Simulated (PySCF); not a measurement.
Method: TPSSh-D3(BJ)/def2-TZVP // CAM-B3LYP-D3(BJ)/def2-SVP run with PySCF. Gas-phase values, no solvent. One relaxed conformer stands for a flexible species; it need not be the lowest. 

Reference species (SMILES): `C[N](C)[In]([F])[N](C)C` (C–N–In–F torsion 180°, F–In–N–C torsion 180°) (neutral, multiplicity 1).

```yaml
HOMO: -5.29 eV
LUMO: -1.63 eV
```

Changed species: `C[N](C)[In]([F])[F]` (C–N–In–F torsion 180°) (1 of 3 F replaced by N(CH3)2; the reference has 2 of 3 F replaced by N(CH3)2).

Task: Give the shifts of the HOMO and LUMO.

Result: the HOMO drops by 0.79 eV, to -6.08 eV; the LUMO falls by 1.00 eV, to -2.63 eV.
